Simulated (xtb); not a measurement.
xtb input (GFN2-xTB):

```bash
xtb mol.xyz --gfn 2 --ohess tight --chrg 0 --uhf 5
```
mol.xyz:
```
2

Fe    -0.00670535    -0.02038915    -0.83384623
H      0.01009245     0.03699782     0.84767721
```

From its output:

```
[ERROR] Program stopped due to fatal error
-3- Single point calculation terminated
-2- xtb_calculator_singlepoint: Electronic structure method terminated
-1- scf: Self consistent charge iterator did not converge
########################################################################
```

Convergence was not reached.
